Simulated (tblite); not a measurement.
Task: What does the GFN2-xTB structure of `C#C[SiH2][SiH2]S(=O)(=O)C(F)(F)F` look like in three dimensions?

Result: 
```
atom  x, y, z in Å
C1    -4.126    0.816   -0.554
C2    -3.100    0.403   -0.080
Si3   -1.560   -0.243    0.755
Si4    0.026   -0.206   -0.980
S5     1.548   -0.926    0.464
O6     2.430   -2.013    0.131
O7     0.666   -1.132    1.614
C8     2.641    0.500    1.085
F9     3.260    0.297    2.233
F10    1.791    1.537    1.228
F11    3.533    0.856    0.157
H12   -5.016    1.178   -0.983
H13   -1.229    0.747    1.787
H14   -1.893   -1.604    1.186
H15    0.762    0.972   -1.462
H16    0.260   -1.174   -2.059
```

Orientation and origin are arbitrary. Atoms count from 1 in this order. Si3 and O7 aren't drawn bonded (3 bonds apart) but lie 2.55 Å from each other; Cordero's covalent radii sum to 1.77 Å. Si3 (SiH2 silicon) is distorted tetrahedral (angles from 102.8° to 118.1°). S5 (sulfonyl sulfur) is distorted tetrahedral (angles from 98.3° to 121.0°). Of the pairs four or more bonds apart, those above aside, O7···H14 is among the closest relative to their van der Waals radii: 2.64 Å, 97 % of the sum of Bondi's values.

Bonds between heavy atoms (Å): C1≡C2 1.203, C2–Si3 1.867, Si3–Si4 2.351, Si4–S5 2.219, S5=O6 1.439, S5=O7 1.464, S5–C8 1.900, C8–F9 1.320, C8–F10 1.348, C8–F11 1.336.

Computed geometry: GFN2-xTB, gas phase.

Point group: C1 (no symmetry element, even within 0.4 Å). Its GFN2-xTB frequencies are all real (lowest 21 cm⁻¹). The numbers are those of one conformer (C2–Si3–Si4–S5 178°, Si3–Si4–S5–O6 133°). 3 starts were optimised and ended at 0.00, 0.01 and 2.28 kcal/mol (GFN2-xTB); the lowest of these is shown.

Wall-clock times with 16 atoms in the input: GFN2-xTB harmonic vibrations run, 0.95 s; GFN2-xTB geometry optimisation, 2.5 s. They ran on one thread of Arm Neoverse V1. The times give a sense of scale, and aren't a controlled comparison. The hosts were shared with other jobs, which can slow a run.
